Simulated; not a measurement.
Consider the cleavage of the Si–Ga bond: `[CH3][Ga]([SiH3])[SH]` + `OC(S)S` → `OC(S)S[SiH3]` + `[CH3][GaH][SH]`.

Isolated molecules relaxed with PBE0-D4/def2-TZVP; ΔE leaves out vibrations. CBS: MP2 limit from def2 TZ/QZ plus the TZ coupled-cluster correction, frozen cores. DFT in def2-TZVPP. B3LYP here is the variant with VWN-RPA as its local correlation; programs differ in this. For Ga outer-core shells are correlated without core-valence functions, which leaves a few kJ/mol of doubt a bond. Scalar relativity is left out up to krypton. One conformer a species, not always the lowest.

| level | ΔE (kJ/mol) | difference from CCSD(T)/CBS |
| --- | --- | --- |
| PBE-D4 | -28.4 | 8.6 |
| r2SCAN-D4 | -36.6 | 0.4 |
| PBE0-D4 | -31.9 | 5.1 |
| ωB97X-V | -38.2 | -1.2 |
| ωB97M-V | -39.8 | -2.8 |
| B2PLYP | -36.5 | 0.5 |
| r2SCAN | -36.2 | 0.8 |
| B3LYP | -31.6 | 5.4 |
| CCSD(T)/def2-TZVPP | -34.6 | 2.4 |
| MP2/def2-QZVPP | -44.6 | -7.6 |
| CCSD(T)/CBS | -37.0 | 0 |

Largest T1 diagnostic among the species: 0.013.

From PBE to PBE0 (25 % exact exchange), in def2-TZVPP and without D4, ΔE moves by −4.0 kJ/mol.

CCSD(T)/CBS has its own doubt, a few kJ/mol and more with outer-core shells, so smaller differences from it don't rank the levels.

Wall times of runs on species here (8 to 11 atoms): PBE-D4/def2-TZVPP single point (4 runs), 2.6 to 3.4 s each on 2 to 4 threads; PBE0-D4/def2-TZVP vibrational analysis (2 runs), 97 s to 2 min each on 2 threads. The processor was Arm Neoverse V2 (where recorded). Some hosts were shared, so the times are rough. The program was a development build.
